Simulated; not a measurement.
Species: the fermium ion Fm4+. Configuration: [Rn] 5f10 (the NIST ground configuration). Calculated with a radial shooting solver on a logarithmic mesh with Libxc functionals: Dirac Kohn-Sham, PBE, spin-unpolarised, spherical densities, finite nucleus; open shells are shared between the two j in proportion to 2j + 1; Fermi nuclear charge, rms radius 5.89 fm (estimated from 0.836 A^(1/3) + 0.57 fm).

Radial electron density D(r) = 4 pi r^2 rho(r):

r (bohr)  D(r) (e/bohr)
0.002269          87.93
0.002642          100.6
0.003075          113.6
0.00358           126.5
0.004168          138.7
0.004852          149.3
0.005649          157.4
0.006576          162.4
0.007656          163.6
0.008841          161.4
0.01029           156.1
0.01198           149.4
0.01395           143.6
0.01624           141.5
0.01891           145.3
0.02201           155.8
0.02562           171.1
0.02983           186.7
0.03472           196.5
0.04042           195.8
0.04706           184.8
0.05479           169.8
0.06327           161.4
0.07366           165.7
0.08575           181.2
0.09983           194.6
0.1162            190.7
0.1353            166.8
0.1575            138.7
0.1834            126.9
0.2135            135.6
0.2485            146.3
0.2893            137.6
0.3368            107.7
0.3921            74.98
0.4528            56.96
0.5271            52.02
0.6137            50.61
0.7144            44.86
0.8317            35.62
0.9682            26.90
1.127             20.27
1.312             14.96
1.528             10.17
1.778             6.017
2.07              2.982
2.41              1.206
2.783            0.4145
3.24             0.1036
3.772           0.01886
4.392          0.002385
5.112         0.0001996

D(r) has 4 maxima, at r = 0.00747, 0.0370, 0.105, 0.255 bohr, and minima at 0.0160, 0.0653, 0.183 bohr, inside which lie 2.12, 10.78, 30.25 electrons.

The run behind this took 0.29 s of wall time on one thread (processor not recorded).
